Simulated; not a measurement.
Reactions of C4H6O3 (`CC1COC(=O)O1`).

Calculated with an electronic-structure code (gas phase, PBE0-D4/def2-TZVP geometries, no zero-point term in ΔE). CCSD(T)/CBS is the MP2 limit (def2-TZVPP, def2-QZVPP) plus CCSD(T) − MP2 in def2-TZVPP, frozen cores. This one scheme is used for every species, atoms too. Functionals use def2-TZVPP. No spin–orbit coupling; open shells (•) take unrestricted orbitals. Spin–orbit coupling would lower the free atoms: a little for C, O. One conformer a species, not always the lowest.

```csv
reaction,CCSD(T)/CBS(def2) (kJ/mol)
`CC1COC(=O)O1` + H₂ → `O=C1OCCO1` + CH₄,?
`CC1COC(=O)O1` → `CC(=O)OC(C)=O`,-12
`CC1COC(=O)O1` → `O=COCC1CO1`,165
`CC1COC(=O)O1` + `N=C(O)CO` → `COCC(=N)O` + `O=C1OCCO1`,55
`CC1COC(=O)O1` → 4 C• + 6 H• + 3 O•,5674
`CC1COC(=O)O1` + H–F → `O=C1OCC(F)O1` + CH₄,26
`CC1COC(=O)O1` → `O=C1OCCO1` + `[CH2]` (triplet),456
`CC1COC(=O)O1` + `C#CCO` → `C#CCOC` + `O=C1OCCO1`,?
```

**Question.** Fill in the missing values. (Estimate.)

**Answer.** Computed: `CC1COC(=O)O1` + H₂ → `O=C1OCCO1` + CH₄: -46.9 kJ/mol; `CC1COC(=O)O1` + `C#CCO` → `C#CCOC` + `O=C1OCCO1`: +66.1 kJ/mol.

Largest T1 diagnostic: 0.015, for `CC(=O)OC(C)=O`.

Wall-clock times of runs on species here: PBE0-D4/def2-TZVP vibrational analysis (11 runs), 0.15 s to 4 min each. They ran on 2 to 4 threads of AMD EPYC 7R13 or Arm Neoverse V1 (where recorded), plus one NVIDIA H100 GPU for 2 of the runs. Some shared hosts and GPUs; development build.
